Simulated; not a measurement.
The numbers below are computed, except where a source is named.
Te IV, configuration [Kr] 4d10 5s2 5p1 (the NIST ground configuration). Level of theory: Dirac Kohn-Sham, PBE, spin-unpolarised, spherical densities, finite nucleus; open shells fill j = l - 1/2 first; Fermi nuclear charge, rms radius 4.7423 fm (a radial shooting solver on a logarithmic mesh with Libxc functionals).

Spin-orbit splittings of the eigenvalues, e(l+1/2) - e(l-1/2), with zeta = 2 splitting/(2l+1) and mean radii in bohr:

| shell | occ. | splitting (eV) | zeta (eV) | <r> j=l-1/2 | <r> j=l+1/2 |
|---|---|---|---|---|---|
| 2p | 6 | 274.5 | 183.0 | 0.1008 | 0.1064 |
| 3p | 6 | 51.16 | 34.11 | 0.3122 | 0.3236 |
| 3d | 10 | 10.70 | 4.280 | 0.2946 | 0.2983 |
| 4p | 6 | 9.726 | 6.484 | 0.8009 | 0.8294 |
| 4d | 10 | 1.481 | 0.5925 | 0.9580 | 0.9696 |
| 4f | 0 | 0.01533 | 0.004381 | 3.143 | 3.153 |
| 5p | 1 | 1.219 | 0.8125 | 2.185 | 2.255 |
| 5d | 0 | 0.1335 | 0.05340 | 3.095 | 3.118 |

Run time: the run behind this took 0.19 s of wall time on one thread (processor not recorded).
